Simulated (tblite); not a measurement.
Start geometry of `NC[SiH2][SiH]([SiH3])[SiH3]` from a force field or distance geometry (Å):
```
atom  x, y, z in Å
N1    -1.8767    0.8144   -1.0648
C2    -2.0791   -0.1711   -0.0164
Si3   -0.9425    0.1496    1.4430
Si4    1.2427   -0.0451    0.8515
Si5    1.5018   -2.0712   -0.1535
Si6    1.7675    1.5295   -0.6871
H7    -2.4547    0.5639   -1.8761
H8    -2.2442    1.7276   -0.7548
H9    -1.8785   -1.1760   -0.4148
H10   -3.1244   -0.1583    0.3211
H11   -1.2154    1.5124    1.9845
H12   -1.2626   -0.8181    2.5284
H13    2.1099    0.0650    2.0815
H14    2.9094   -2.2548   -0.6193
H15    0.5949   -2.1895   -1.3295
H16    1.1703   -3.1644    0.7995
H17    1.1856    1.2472   -2.0143
H18    1.3385    2.8731   -0.2307
H19    3.2476    1.5750   -0.8556
```

**Question.** What comes out of this run: tblite 0.8.0, GFN2-xTB geometry optimisation, gas phase?

**Answer.** 
```
atom  x, y, z in Å
N1    -1.4686    0.5462   -0.9864
C2    -2.1137   -0.1281    0.1406
Si3   -0.9911    0.1556    1.6595
Si4    1.1190   -0.0561    0.7051
Si5    1.4141   -2.1542   -0.2618
Si6    1.6578    1.6938   -0.7321
H7    -1.9173    0.3051   -1.8654
H8    -1.5549    1.5512   -0.8762
H9    -2.1524   -1.1935   -0.0938
H10   -3.1504    0.1977    0.2960
H11   -1.3271    1.4842    2.2028
H12   -1.4251   -0.7772    2.7103
H13    2.0784    0.0114    1.8418
H14    2.7924   -2.4148   -0.6884
H15    0.5822   -2.3279   -1.4545
H16    1.0636   -3.2587    0.6379
H17    1.4411    1.3509   -2.1388
H18    0.8806    2.9127   -0.4740
H19    3.0618    2.1109   -0.6300
```

The energy falls by 0.312 eV over 134 L-BFGS steps, the largest force on an atom goes from 1.28 to 0.008 eV/Å, and the atoms move by 0.374 Å rms after alignment. The bond that changes most is Si4–Si6 (SiH silicon to SiH3 silicon), which lengthens by 0.065 Å. Bonds longer at the end by more than 0.005 Å: 5 of 18; shorter: 12. Among the angles that change most is Si4–Si3–H12, from 109.9° to 120.2°. Among the dihedrals that turn most is Si3–Si4–Si6–H18, from 51° to 22°. Rotational constants go from 1426, 1035, 827.2 to 1329, 1101, 836.8 MHz. The orientation of the end geometry is arbitrary; only internal coordinates are fixed.

Its lowest GFN2-xTB frequency is 10i cm⁻¹, too small to tell a flat minimum from a shallow saddle. One conformer, not necessarily the lowest.

The numbers are calculated, not measured.

Wall-clock times with 19 atoms in the input: GFN2-xTB harmonic vibrations run, 1.6 s; GFN2-xTB geometry optimisation, 2.1 s. They ran on one thread of Arm Neoverse N1. This isn't a like-for-like benchmark. The hosts were shared with other jobs.
